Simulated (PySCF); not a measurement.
NICS in isomers of C6H8N2S.

Probes without a nucleus sit at each ring's centroid and 1 Å off its mean plane on both sides; NICS is minus the shielding there, NICSzz its component along the normal. Level: GIAO PBE0/pcSseg-1 (PySCF, non-relativistic, gas phase) on the GFN2-xTB geometries, one conformer each. Atom numbers follow the mapped SMILES.

**Question.** Order these rings by mean NICS(1)zz, lowest (most negative) first (ppm).
A. ring C2–N3–N4–C5–S9 in `[CH3:1][c:2]1[n:3][n:4][c:5]([CH:6]2[CH2:7][CH2:8]2)[s:9]1`
B. ring C2–N3–S4–N5–C6 in `[CH3:1][c:2]1[n:3][s:4][n:5][c:6]1[CH:7]1[CH2:8][CH2:9]1`
C. ring C5–C6–C7–N9 in `[H]/[N:4]=[CH:3]/[C:2](=[CH2:1])[C@H:5]1[CH2:6][C:7](=[S:8])[NH:9]1`
D. ring C3–C4–C5–N8–N9 in `[CH2:1]=[CH:2][c:3]1[cH:4][c:5]([S:6][CH3:7])[n:8][nH:9]1`
E. ring C3–C4–N5–N6–C7–C9 in `[CH3:1][S:2][c:3]1[cH:4][n:5][n:6][c:7]([CH3:8])[cH:9]1`
F. ring C2–N3–N4–S5–C6 in `[CH3:1][c:2]1[n:3][n:4][s:5][c:6]1[CH:7]1[CH2:8][CH2:9]1`

**Answer.** B (-29.9), F (-28.1), D (-25.9), E (-24.6), A (-22.6), C (-1.0).

```
                     SMILES                                                       ring  NICS(0)  NICS(1)  NICS(1)zz  HOMA  rms pucker (Å)  ring atoms with four or more neighbours
              Cc1nsnc1C1CC1  5-membered ring with 2 N and S; formal bonds all aromatic    -12.7    -12.4      -29.9     –            0.00                                        0
              Cc1nnsc1C1CC1  5-membered ring with 2 N and S; formal bonds all aromatic    -10.7    -12.4      -28.1     –            0.00                                        0
          C=Cc1cc(SC)n[nH]1        5-membered ring with 2 N; formal bonds all aromatic    -11.4    -10.5      -25.9  0.96            0.00                                        0
              CSc1cnnc(C)c1        6-membered ring with 2 N; formal bonds all aromatic     -4.9    -10.5      -24.6  0.98            0.00                                        0
            Cc1nnc(C2CC2)s1  5-membered ring with 2 N and S; formal bonds all aromatic    -10.4    -10.8      -22.6  0.62            0.00                                        0
[H]/N=C/C(=C)[C@H]1CC(=S)N1            4-membered ring with N; formal bonds all single     -1.7     -1.4       -1.0     –            0.00                                        2
```

NICS(0) gives another order. The isotropic NICS(1) gives another order. HOMA uses Krygowski's 1993 parameters; it is left out where a ring has a four-coordinate atom, a triple bond, no multiple bond or a kind of bond without parameters. NICS(1) and NICS(1)zz are means over the two faces.

Time and hardware: 6 timed runs behind this (PBE0/pcSseg-1 NMR shielding; inputs of 17 atoms) took 33 s to 2 min of wall time each (median 1.8 min), on one thread of various Arm Neoverse and Intel Xeon processors (where recorded). Some hosts were shared, so the times are rough.
